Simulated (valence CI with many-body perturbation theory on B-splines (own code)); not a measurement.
# Cf⁹³⁺ in brief

Calculated by relativistic CI+MBPT: three valence electrons over a frozen Dirac-Fock core [He], radial functions for each j: 11 s, 11 p, 10 d, 8 f, 5 g, 2 h, with the one-electron correlation potential Σ1, the two-electron term Σ2, the three-electron term Σ3, Breit, model QED; selected CI, second order for the rest, scaled by the run's own slope (own B-spline code, finite nucleus).

No measured spectrum was set against this ion. As an estimate, large intervals hold to a few tenths of a per cent, small ones and those within an open d or f shell to about a per cent.

Levels are named by their leading jj configuration (3d3/2^4 stands for four electrons in 3d with j = 3/2), which in mixed levels can hold well under half, so a name can repeat and another be missing.

Rates and lifetimes use the calculated energies. Strong lines usually hold to 10 to 20 %, long lifetimes can be off by a factor of two.

Task: What is the ground level?

Result: (2s^2 2p1/2) J=1/2, composition 100 % 2s²2p ²P°, g = 0.566.

Task: What is the ionisation energy?

Result: 37107 eV; NIST lists 37100 ± 400 eV (theoretical).

Task: Where does the other parity begin?

Result: At (2s 2p1/2^2) J=1/2, 33.5 Ry.

Task: Name the longest-lived excited levels whose lifetime is computed, and their main decay.

Result: (2s 2p1/2 2p3/2) J=5/2 at 438.5 Ry lives 27.4 ps, mostly by E2 to (2s 2p1/2^2) J=1/2.

Task: How well does LS coupling describe the low levels?

Result: Among the lowest 20 levels the leading LS term, summed over configurations, holds 76 % on average. For single configurations the figures are 75 % in LS and 100 % in jj coupling. Terms mix most in the J = 1/2 level at 33.5 Ry, where the leading one holds 46 %.

Run time: the run behind this took 52 s of wall time on one thread of Intel Xeon 6975P-C (Granite Rapids). The host was shared with other jobs, which can slow a run.
